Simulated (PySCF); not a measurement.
Cl$_{2}$MoO$_{2}$, charge +1, quartet, geometry from GFN2-xTB of the parent state (such geometries of metal compounds can be far from the true shape) (a state made from the parent by changing its charge; the spin is typed, not shown lowest) (core potentials on Mo).

The PySCF input:
```python
from pyscf import gto, scf, dft

mol = gto.Mole()
mol.atom = '''
    Mo    0.298668   -0.055206    0.098626
    O     1.452282   -0.587896   -0.930250
    O     0.741126    0.182461    1.654554
    Cl   -0.459639    1.801845   -0.663469
    Cl   -1.310439   -1.474660    0.078957
'''
mol.basis = 'def2-sv(p)'
mol.ecp = {'Mo': 'def2-sv(p)'}
mol.charge = 1
mol.spin = 3
mol.verbose = 4
mol.build()

mf = dft.ROKS(mol)
mf.xc = 'pbe0'
mf.kernel()
mf.analyze()
```

Predict the total energy from PBE0/def2-SV(P).

-1137.7208 Eh

What is the computed nuclear repulsion energy (PBE0/def2-SV(P))?

339.8634 Eh

What is the computed number of basis functions (PBE0/def2-SV(P))?

88

These values belong to the state on which the SCF converged, which isn't shown to be the lowest.
